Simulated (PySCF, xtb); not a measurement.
Stepwise substitution at one centre (In OCH3-C2H5). Isolated molecules, 0 K electronic values unless said otherwise. One relaxed conformer stands for each flexible species; it need not be the lowest. Strings in code marks are SMILES.

Quantity: redistribution energy (mixed species minus the weighted end members), in kJ/mol.

Level 1: B3LYP/6-31G* (LANL2DZ on In) // CAM-B3LYP-D3(BJ)/def2-SVP (PySCF)
Level 2: B3LYP/LANL2DZ // CAM-B3LYP-D3(BJ)/def2-SVP (PySCF)
Level 3: PBE/6-31G* (LANL2DZ on In) // CAM-B3LYP-D3(BJ)/def2-SVP (PySCF)
Level 4: GFN2-xTB (xtb)

```tsv
species	level 1	level 2	level 3	level 4
2 of 3 OCH3 replaced by C2H5: `[CH2]([In]([O]C)[CH2]C)C`	-18.85	-19.81	-22.65	-37.40
1 of 3 OCH3 replaced by C2H5: `C[CH2][In]([O]C)[O]C`	-18.99	-24.06	-20.50	-38.27
```
